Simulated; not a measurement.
## Which method gave which barrier?

Saddle point of CH9ClF2OSi2, singlet (CH₆F₂Si₂ ([CH3][Si]([F])([F])[SiH3]) + HCl + H₂O → CH₃ClF₂Si ([CH3][Si]([F])([F])[Cl]) + SiH₄ + H₂O; bonds formed: Si1–Cl7, Si2–H8, H6–O9; bonds broken: Si1–Si2, H6–Cl7, H8–O9), PBE0-D4/def2-TZVP structure:

Si1  (0.142, -0.382, -0.657)
Si2  (-0.651, -0.335, 1.725)
F3  (0.278, -1.967, -0.255)
F4  (1.680, -0.169, -1.109)
C5  (-1.103, -0.510, -2.022)
H6  (1.415, 1.843, 0.647)
Cl7  (-0.158, 1.962, -0.596)
H8  (0.987, 0.360, 1.138)
O9  (1.906, 1.180, 1.222)
H10  (-0.818, 0.901, 2.532)
H11  (-0.254, -1.487, 2.568)
H12  (-1.942, -0.632, 1.043)
H13  (-0.847, 0.189, -2.819)
H14  (-1.135, -1.530, -2.407)
H15  (-2.094, -0.237, -1.654)
H16  (2.595, 0.815, 0.644)
(Å)

Computed with an electronic-structure code (basis: def2-TZVPP, with def2-QZVPP for the basis limit); correlated methods freeze the cores. Extrapolation: Hartree–Fock as exp(−7.88 √X), correlation as X^−2.97. Four methods, as single points on the PBE0-D4 structures, gave these electronic barriers from the start structure: 31.84, 36.69, 43.82, 65.73 kcal/mol.

The methods were, in alphabetical order, CCSD(T), HF, PBE-D4, PBE0-D4. Which gave which? (Judge from chemistry; the calculation decides.)

By the calculation: PBE-D4 31.84; PBE0-D4 36.69; CCSD(T) 43.82; HF 65.73 kcal/mol. For comparison, CCSD(T) at an estimated basis limit (MP2 extrapolated from triple and quadruple zeta, plus CCSD(T) − MP2 in triple zeta) gives 42.20 kcal/mol.

No T1 diagnostic of these runs exceeds 0.013.

Labels in which every atom is bracketed show which atoms are joined, not bond orders.

For scale, one of the runs: CCSD(T)/def2-TZVPP, 376 basis functions, launched by `dft run in.yaml --threads 5 --pin off --events-out ev --progress --plain --max-ram 66560MiB --backend cuda --devices 0, --max-vram 37GiB`. The run took 25 s on 5 CPU threads of an AMD EPYC 7R13 and a share of one NVIDIA H100 (shared host), with 0.93 GiB of host memory at its peak.
